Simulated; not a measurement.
Values are calculated unless marked as measured or tabulated.
Fractional charge and spin in the 6p shell of plutonium: the spin-up occupation runs from 2 to 3 and the spin-down occupation from 2 to 3; the fullest corner is Pu, [Hg] 5f(up 3, down 3) 7s2 6p(up 3, down 3). Level of theory: scalar-relativistic Kohn-Sham, PBE, spin-polarised, spherical densities, point nucleus (a radial shooting solver on a logarithmic mesh with Libxc functionals). Energy (eV) above the fullest corner. The planes named below are the two flat planes that join the four corners, with an edge along up + down = one added electron.

\begin{tabular}{lrrrrr}
down \ up & 2 & 2.25 & 2.5 & 2.75 & 3 \\ \hline
2 & 63.791 & 53.552 & 43.966 & 35.020 & 26.701 \\
2.25 & 53.552 & 44.012 & 35.111 & 26.835 & 19.168 \\
2.5 & 43.966 & 35.111 & 26.880 & 19.256 & 12.222 \\
2.75 & 35.020 & 26.835 & 19.256 & 12.266 & 5.842 \\
3 & 26.701 & 19.168 & 12.222 & 5.842 & 0.000 \\
\end{tabular}

Corners above the fullest one (they belong to Pu+ and the next ion): (up 3, down 2) 26.701 eV, (up 2, down 3) 26.701 eV, (up 2, down 2) 63.791 eV. With half an added electron in each spin the energy lies 0.179 eV from the planes, and with half an added electron in spin up alone -1.280 eV. The planes are only a guide here: the flat-plane condition holds for ground states with one frontier orbital, while this shell lies below other occupied shells, so the corners above the fullest one are inner-hole states and not the ground states of those ions.

Timing: 15 timed runs behind this needed 0.38 to 0.4 s of wall time each (median 0.4 s), on one thread (processor not recorded).
